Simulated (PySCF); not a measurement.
Compound: nitrosyl bromide, BrNO.
Cartesian coordinates in Å at the PBE0-D3(BJ)/def2-SVP level; atoms count from 1:
```xyz
3
BrNO angstrom
O     -0.575    0.473   -0.986
N     -0.536    0.332    0.133
Br     1.124   -0.806    0.839
```

All values: wB97X-D/def2-SVPD (PySCF, non-relativistic), on one gas-phase PBE0-D3(BJ)/def2-SVP geometry that isn't relaxed in the solvent. The solvent is an IEF-PCM continuum (Bondi radii, 1.10 Å for H, scaled by 1.2), and excitations are vertical TDDFT with non-equilibrium linear response and a frozen core. Only the electrostatic response of the medium enters. Spin–orbit coupling is left out although an atom past zinc is present.

Gas-phase singlets (H = HOMO, L = LUMO):

```csv
state,E (eV),λ (nm),f,leading configuration
S1,2.290,541,0.000,H→L 79%
S2,3.321,373,0.000,H-1→L 79%
S3,3.477,357,0.000,H-2→L 81%
S4,3.992,311,0.001,H-1→L+1 72%
S5,4.055,306,0.000,H-2→L+1 100%
```

Problem. What are the lowest 5 singlets in acetone (ε = 20.49)?

Solution. 
```
state  E (eV)  λ (nm)      f  leading configuration  change by rank (eV)
   S1   2.430     510  0.000                H→L 92%               +0.140
   S2   3.584     346  0.000              H-1→L 92%               +0.263
   S3   3.667     338  0.001              H-2→L 80%               +0.190
   S4   4.169     297  0.002            H-1→L+1 87%               +0.177
   S5   4.209     295  0.000           H-2→L+1 100%               +0.154
```

Problem. How does the list change in water (ε = 78.36)?

Solution. 
```
state  E (eV)  λ (nm)      f  leading configuration  change by rank (eV)
   S1   2.442     508  0.000                H→L 93%               +0.152
   S2   3.602     344  0.000              H-1→L 93%               +0.281
   S3   3.681     337  0.001              H-2→L 79%               +0.204
   S4   4.183     296  0.002            H-1→L+1 88%               +0.191
   S5   4.221     294  0.000           H-2→L+1 100%               +0.166
```

Problem. The ground-state energy changes by -0.115 eV from gas to water. By how much does the total energy of gas-phase S1 change?

Solution. E(S1) = E(S0) + excitation energy, so it changes by -0.115 + 0.152 = +0.037 eV: it isn't lowered at all, while the ground state is. This is the vertical state, with the slow part of the continuum still set for S0.

Problem. How do the frontier levels move from gas to water?

Solution. 
```tsv
orbital	gas (eV)	solvent (eV)	change (eV)	Löwdin shares, gas	Löwdin shares, solvent
LUMO+2	2.71	2.74	+0.03	Br3 65 %, O1 28 %, N2 7 %	Br3 87 %, O1 9 %, N2 5 %
LUMO+1	-1.05	-0.94	+0.11	N2 41 %, Br3 40 %, O1 19 %	N2 42 %, Br3 38 %, O1 20 %
LUMO	-2.04	-1.83	+0.21	N2 53 %, O1 40 %, Br3 8 %	N2 53 %, O1 40 %, Br3 7 %
HOMO	-10.06	-9.99	+0.07	Br3 60 %, N2 24 %, O1 16 %	Br3 54 %, N2 25 %, O1 20 %
HOMO-1	-10.30	-10.33	-0.03	Br3 82 %, O1 12 %, N2 6 %	Br3 90 %, O1 7 %
HOMO-2	-10.38	-10.41	-0.03	Br3 90 %, N2 6 %, O1 4 %	Br3 90 %, N2 6 %
HOMO-3	-17.45	-17.29	+0.16	N2 53 %, O1 36 %, Br3 12 %	N2 53 %, O1 37 %, Br3 10 %
```

The HOMO–LUMO gap goes from 8.02 to 8.17 eV. Rows go by rank; for LUMO+2 the atom shares or the degeneracy differ between the runs, so the row needn't follow one orbital.

On one thread of an Arm Neoverse V1, shared host with 32 logical CPUs at a one-minute load of 26, this took 3.6 s and 0.37 GiB of memory at its peak. This is the whole response run at wB97X-D/def2-SVPD in water, SCF included.

wB97X-D is run here without its empirical dispersion term; that term would change no orbital, density or response property at a fixed geometry.
